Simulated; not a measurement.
Results at the PBE0-D4/def2-TZVP geometry: HOMO energy (ωB97M-V/def2-TZVPP) -9.84 eV; LUMO energy (B3LYP/def2-TZVPP) -1.45 eV; HOMO energy (B3LYP/def2-TZVPP) -7.22 eV.

Each molecule was computed in one conformer, which needn't be the lowest.

Question: Which molecule gave them?
A. `C=CS[SiH2]N`
B. `BCC1CC=N1`
C. `C=CB(C)C=N`
D. `[SiH3]C([SiH3])(Cl)Cl`

Answer: B. The others give `C=CB(C)C=N`: -9.48, -2.46, -6.90; `C=CS[SiH2]N`: -8.67, -0.41, -6.34; `[SiH3]C([SiH3])(Cl)Cl`: -10.10, -1.02, -7.67.

B3LYP here is the variant with VWN-RPA as its local correlation; programs differ in this.

Wall time of a run on species here: PBE0-D4/def2-TZVP vibrational analysis, 3.3 min. It ran on 4 threads (processor not recorded). Development build of the program.
